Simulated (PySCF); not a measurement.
Bonds: Cu1-O2, Cu1-O14, Cu1-C16, O2-C3, C3-C4, C3-C8, C4-F5, C4-F6, C4-F7, C8-C9, C9-C10, C9-O14, C10-F11, C10-F12, C10-F13, C16-O17. C8 carries H15.

[PySCF 2.14.0 with density-fitted response routines: B3LYP/pcSseg-1 (pcSseg-2 on Cu) with gauge-including orbitals; structure optimised with PBE0-D3(BJ)/def2-SVP; no solvent model; one conformer; non-relativistic Hamiltonian; rapidly exchanging positions averaged]

Referencing at the same level of theory: 13C, 1H vs TMS; 17O against H2O; 19F against CFCl3.

```
               atoms  nucleus  count  δ (ppm)
               C3/C9      13C      2    186.3
                 O17      17O      1    391.7
                 H15       1H      1     6.12
              O2/O14      17O      2    361.5
                 C16      13C      1        ?
                  C8      13C      1     94.9
F5/F6/F7/F11/F12/F13      19F      6    -91.1
              C4/C10      13C      2        ?
```

**Question.** Estimate the values marked ?.

**Answer.** 
- C16: 179.7 ppm, carbon bonded to Cu, O
- C4/C10: 125.1 ppm, carbon bonded to C, 3 F

Shifts are as computed, not scaled to solution data. Of 1328 compounds with measured shifts, 309 miss one by over three times the rms of a fit or turn the order of signals round; such compounds aren't used in these exercises. Signals without a measured value on file couldn't be tested in this way. The averaged O atoms aren't alike in the static structure (σ from -36 to -19 ppm); the average presumes fast exchange among these sites. Unscaled 19F shifts against computed CFCl3 carry errors that often reach 10 to 50 ppm. Unscaled 17O shifts of doubly bonded oxygen tend to come out too high, by tens of ppm or more. Experimental scales use liquid or dissolved standards, which lie at an offset from isolated H2O (liquid H2O: subtract about 36 ppm).

The B3LYP/pcSseg-1 Cu:pcSseg-2 NMR shielding run behind this (17 atoms in its input) needed 85 s of wall time on 2 threads of Intel Xeon Platinum 8488C, with a peak memory of 2.8 GiB. The host was shared with other jobs, which can slow a run.
